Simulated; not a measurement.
Mean radius of the outermost occupied orbital (bohr) across the periodic table, neutral atoms in their NIST ground configurations, period by period with the f blocks last; some elements are not shown. Method: scalar-relativistic Kohn-Sham, PBE, spin-unpolarised, spherical densities, finite nucleus; Fermi nuclear charge, rms radius of each element as measured or else 0.836 A^(1/3) + 0.57 fm; computed with a radial shooting solver on a logarithmic mesh with Libxc functionals.

He 0.946(1s)
Li 3.91(2s)  Be 2.60(2s)  B 2.30(2p)  C 1.80(2p)  N 1.48(2p)  O 1.27(2p)  F 1.10(2p)  Ne 0.982(2p)
Mg 3.15(3s)  Al 3.45(3p)  Si 2.80(3p)  P 2.37(3p)  S 2.07(3p)  Cl 1.84(3p)  Ar 1.66(3p)
K 5.01(4s)  Ca 4.02(4s)  Sc 3.72(4s)  Ti 3.51(4s)  V 3.35(4s)  Cr 3.44(4s)  Mn 3.09(4s)  Fe 2.99(4s)  Co 2.89(4s)  Ni 2.81(4s)  Cu 2.94(4s)  Zn 2.65(4s)  Ga 3.43(4p)  Ge 2.90(4p)  As 2.55(4p)  Se 2.30(4p)  Br 2.11(4p)  Kr 1.95(4p)
Rb 5.25(5s)  Sr 4.33(5s)  Zr 3.73(5s)  Nb 3.73(5s)  Mo 3.60(5s)  Tc 3.30(5s)  Ru 3.39(5s)  Rh 3.31(5s)  Pd 1.59(4d)  Ag 3.17(5s)  Cd 2.90(5s)  In 3.74(5p)  Sn 3.25(5p)  Sb 2.92(5p)  Te 2.67(5p)  I 2.48(5p)  Xe 2.31(5p)
Cs 5.69(6s)  Ba 4.79(6s)  Lu 3.64(6s)  Hf 3.45(6s)  Ta 3.30(6s)  W 3.18(6s)  Re 3.07(6s)  Os 2.98(6s)  Ir 2.90(6s)  Pt 2.93(6s)  Au 2.87(6s)  Hg 2.70(6s)  Tl 3.85(6p)  Pb 3.38(6p)  Bi 3.06(6p)  Po 2.82(6p)  At 2.63(6p)  Rn 2.48(6p)
Fr 5.52(7s)  Ra 4.74(7s)  Lr 5.21(7p)  Rf 3.28(7s)  Db 3.13(7s)  Sg 3.00(7s)  Bh 2.88(7s)  Hs 2.78(7s)
La 4.42(6s)  Ce 4.35(6s)  Pr 4.50(6s)  Nd 4.44(6s)  Pm 4.38(6s)  Sm 4.32(6s)  Eu 4.27(6s)  Gd 3.99(6s)  Tb 4.16(6s)  Dy 4.11(6s)  Ho 4.07(6s)  Er 4.02(6s)  Tm 3.97(6s)  Yb 3.93(6s)
Ac 4.34(7s)  Th 4.07(7s)  Pa 4.14(7s)  U 4.07(7s)  Np 4.00(7s)  Pu 4.13(7s)  Am 4.08(7s)  Cm 3.83(7s)  Bk 3.99(7s)  Cf 3.95(7s)  Es 3.90(7s)  Fm 3.86(7s)  Md 3.81(7s)  No 3.77(7s)

Run times: 105 timed runs behind this took 0.03 to 2.7 s of wall time each (median 0.12 s), on one thread (processor not recorded).
